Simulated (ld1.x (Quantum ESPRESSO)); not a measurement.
# Building the TM potential for Np (Z = 93) (PBE, fully relativistic).

ld1.x (Quantum ESPRESSO) 7.5 input, shortened:

```
&input
   title='Np', zed=93., rel=2, dft='PBE', iswitch=3,
   config='[Rn] 5f4 6d1 7s2 7p0', rel_dist='average'
 /
 &inputp
   pseudotype=2, tm=.true., lloc=-2, rcloc=2.85,
   nlcc=.true., new_core_ps=.true., rcore=1.25
 /
4
6S  1  0   2.00   0.00  2.45  2.45  0.0
6P  2  1   6.00   0.00  2.40  2.40  0.0
6D  3  2   1.00   0.00  3.90  3.90  0.0
5F  4  3   4.00   0.00  1.25  1.25  0.0
 &test
   configts(1)='5f4 6s2 6p6 6d1 7s2 7p0'
 /
```

Open shells are filled in proportion to 2j + 1 (rel_dist='average').

Occupied shells without a wave of their own: 7s. They enter only through the test configuration that unscreens the potential, and ld1.x also counts them in the model core charge.

All-electron outer shells of the reference configuration (PBE, scalar-relativistic, ld1.x):

```tsv
shell	level (eV)	outermost node (bohr)	outermost maximum (bohr)
5p	-217.36	0.40	0.69
5d	-104.66	0.42	0.78
6s	-49.96	0.76	1.32
6p	-23.99	0.87	1.58
7s	-4.30	1.71	3.42
5f	-4.27	0.43	1.02
6d	-2.26	1.05	2.35
7p	-1.14	2.17	4.92
```

Question: Does the generator finish with these settings?

Answer: Yes, a potential is produced.

Question: Tests: 5f4 6s2 6p6 6d1 7s1 7p0; 5f4 6s2 6p6 6d1 7s0 7p0; 5f4 6s2 6p6 6d0 7s0 7p0; 5f3 6s2 6p6 6d1 7s2 7p0; 5f4 6s2 6p6 6d1 7s0 7p2; 5f4 6s2 6p5 6d1 7s2 7p0; 5f4 6s2 6p6 6d1 7s1 7p1. Which has the largest error in its energy relative to the reference configuration, and how large is it?

Answer: 5f4 6s2 6p6 6d0 7s0 7p0, with -1267 meV (all-electron minus pseudo) on +37.40 eV.

An occupied level of the Bessel-basis test differs from the generator's by 0.05 Ry, so cutoffs and ghosts were not judged. ld1.x takes every shell without a wave as core, so the model core holds the 7s electrons as well and exchange and correlation see them twice. This cancels in the reference configuration, but the file is broken for other ones, and its errors say nothing about a proper core correction.

The run behind this took 5.1 s of wall time on one thread (processor not recorded).
